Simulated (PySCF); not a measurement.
HAl (SMILES [AlH]), singlet, geometry from GFN2-xTB (such geometries of metal compounds can be far from the true shape); PySCF with HF/pcseg-1.

A correct input:

Here is a job for PySCF.
```python
from pyscf import gto, scf

mol = gto.Mole()
mol.atom = '''
    Al   -0.000000   -0.000000   -0.115220
    H     0.000000    0.000000    1.497855
'''
mol.basis = 'pcseg-1'
mol.charge = 0
mol.spin = 0
mol.verbose = 4
mol.build()

mf = scf.RHF(mol)
mf.kernel()
mf.analyze()
```

It converges to -242.42938 Eh.

Edit:
```diff
 mol.spin = 0
+mol.max_memory = 4
 mol.build()
```

What happens when this is run?

max_memory was typed in GB, but PySCF reads MB. The program accepts it and gives the same energy as the correct input, -242.42938 Eh, so here the slip does no harm.

Edit:
```diff
 mol.atom = '''
-    Al   -0.000000   -0.000000   -0.115220
-    H     0.000000    0.000000    1.497855
+Al   -0.00000000   -0.00000000   -0.11521965
+H     0,00000000    0.00000000    1.49785545
 '''
```

What does the program do after this edit?

A coordinate of atom 2 has a decimal comma. The run ends without an error, but with the wrong result: -210.00251 Eh against -242.42938 Eh for the correct input (32.43 Eh). Signs: nuclear repulsion 59.71 Eh in place of 4.26 Eh.

Edit:
```diff
 mol.atom = '''
-    Al   -0.000000   -0.000000   -0.115220
-    H     0.000000    0.000000    1.497855
+Al   -0.00000000   -0.00000000   -0.21773358
+H     0.00000000    0.00000000    2.83053657
 '''
```

What happens when this is run?

Coordinates in bohr were typed where the program reads ångström. The run ends without an error, but with the wrong result: -242.33202 Eh against -242.42938 Eh for the correct input (61.10 kcal/mol). Signs: nuclear repulsion 2.26 Eh in place of 4.26 Eh.

Edit:
```diff
 mol.charge = 0
-mol.spin = 0
+mol.spin = 2
 mol.build()
-mf = scf.RHF(mol)
+mf = scf.UHF(mol)
 mf.kernel()
```

Predict the outcome of the edited job.

The spin was typed as 2, another state of the same parity. The run ends without an error, but with the wrong result: -242.38644 Eh against -242.42938 Eh for the correct input (26.95 kcal/mol). Signs: electrons (alpha, beta) 8, 6 in place of 7, 7; <S^2> 2.00 in place of 0.00.
